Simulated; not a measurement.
Reaction (cleavage of the B–Sn bond): `C[B]([SiH3])[SnH3]` + HCl → `CB([SiH3])Cl` + `[SnH4]`

Isolated molecules relaxed with PBE0-D4/def2-TZVP; ΔE leaves out vibrations. CCSD(T)/CBS adds triple-zeta CCSD(T) − MP2 to the extrapolated MP2 energy (def2 sets, frozen cores). This one scheme is used for every species. Functionals use def2-TZVPP. Elements past krypton have def2 core potentials. For Sn outer-core shells are correlated without core-valence functions, which leaves a few kJ/mol of doubt a bond.

| level | ΔE (eV) |
| --- | --- |
| B2PLYP | -1.14 |
| MP2/CBS(def2) | -1.02 |

(1) What does CCSD(T)/CBS give? (An estimate is asked.)

Largest T1 diagnostic among the species: 0.014.

Answers

(1) Computed: -1.00 eV. The listed levels differ from it by -0.14, -0.02 eV.

In def2-TZVPP, CCSD(T) changes the Hartree–Fock value by +0.17 eV (the triples alone add +0.00 eV) and MP2 changes it by +0.15 eV. The D4 term adds +0.05 eV with B3LYP and +0.03 eV with PBE0; it sums over pairs of atoms, weighted by their polarisabilities, and B3LYP, whose exchange is more repulsive, gets the larger term.

B3LYP here is the variant with VWN-RPA as its local correlation; programs differ in this.

CCSD(T)/CBS has its own doubt, a few kJ/mol and more with outer-core shells, so smaller differences from it don't rank the levels.

Wall-clock times of runs on species here (2 to 13 atoms): PBE0-D4/def2-TZVPP single point (4 runs), 0.2 to 6.5 s each; CCSD(T)/def2-TZVPP single point (4 runs), 0.25 s to 5.5 min each. They ran on 2 to 4 threads of AMD EPYC 7R13 or Arm Neoverse V1 (where recorded). Some hosts were shared, and the program was a development build.
